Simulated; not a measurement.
All-electron atom: Am in [Rn] 5f7 7s2.

Calculated with a radial shooting solver on a logarithmic mesh with Libxc functionals: scalar-relativistic Kohn-Sham, r2SCAN, spin-polarised, spherical densities, finite nucleus; open shells are filled with parallel spins first (spin-orbit coupling, left out, can overturn this in heavy ions); meta-GGA in the generalised Kohn-Sham scheme; Fermi nuclear charge, rms radius 5.9048 fm.

Energy parts (eV):
part                       energy
total                  -826408.79
kinetic                 984084.36
electron-nucleus      -2103274.00
Hartree                 306410.29
exchange-correlation    -13629.43

Orbitals (lengths in bohr, moments of r in powers of bohr; r(90%) holds 90 % of the orbital's charge):
| orbital | occ. | eigenvalue (eV) | r(90%) | <r^4> |
|---|---|---|---|---|
| 1s up | 1 | -125537.3 | 0.0242 | 1.651e-07 |
| 1s down | 1 | -125537.3 | 0.0242 | 1.651e-07 |
| 2s up | 1 | -23801.55 | 0.0854 | 0.00002223 |
| 2s down | 1 | -23801.56 | 0.0854 | 0.00002223 |
| 2p up | 3 | -19554.70 | 0.0840 | 0.00002091 |
| 2p down | 3 | -19554.70 | 0.0840 | 0.00002091 |
| 3s up | 1 | -6086.315 | 0.207 | 0.0007810 |
| 3s down | 1 | -6085.279 | 0.207 | 0.0007807 |
| 3p up | 3 | -4912.469 | 0.218 | 0.0009552 |
| 3p down | 3 | -4911.384 | 0.218 | 0.0009550 |
| 3d up | 5 | -3938.656 | 0.206 | 0.0007425 |
| 3d down | 5 | -3937.834 | 0.206 | 0.0007422 |
| 4s up | 1 | -1587.165 | 0.434 | 0.01549 |
| 4s down | 1 | -1586.678 | 0.434 | 0.01550 |
| 4p up | 3 | -1202.816 | 0.474 | 0.02180 |
| 4p down | 3 | -1202.505 | 0.474 | 0.02181 |
| 4d up | 5 | -830.6847 | 0.503 | 0.02722 |
| 4d down | 5 | -830.2980 | 0.503 | 0.02719 |
| 4f up | 7 | -443.4924 | 0.515 | 0.02991 |
| 4f down | 7 | -442.6425 | 0.515 | 0.02977 |
| 5s up | 1 | -357.7425 | 0.887 | 0.2742 |
| 5s down | 1 | -354.7998 | 0.883 | 0.2695 |
| 5p up | 3 | -238.1445 | 1.01 | 0.4541 |
| 5p down | 3 | -233.9725 | 1.00 | 0.4457 |
| 5d up | 5 | -114.9477 | 1.20 | 0.9112 |
| 5d down | 5 | -109.7171 | 1.20 | 0.9037 |
| 5f up | 7 | -4.0360 | 2.16 | 12.58 |
| 6s up | 1 | -53.4601 | 1.97 | 6.651 |
| 6s down | 1 | -48.9277 | 2.02 | 7.293 |
| 6p up | 3 | -24.7580 | 2.50 | 17.30 |
| 6p down | 3 | -21.6427 | 2.59 | 20.18 |
| 7s up | 1 | -4.1214 | 5.93 | 527.1 |
| 7s down | 1 | -3.6147 | 6.46 | 739.9 |

The highest occupied level is 7s down at -3.615 eV. The density falls to 0.001 e/bohr^3 at r = 5.24 bohr. Spin moment in Bohr magnetons: 7. The electron density at the nucleus is 8.749e+06 e/bohr^3 (large components only). Summed over all electrons, <r^2> = 97.34 bohr^2, which gives a Langevin (diamagnetic) susceptibility term of -77.1 x 10^-6 cm^3/mol.

Cost: the calculation behind this took 1.9 s on one thread (processor not recorded).
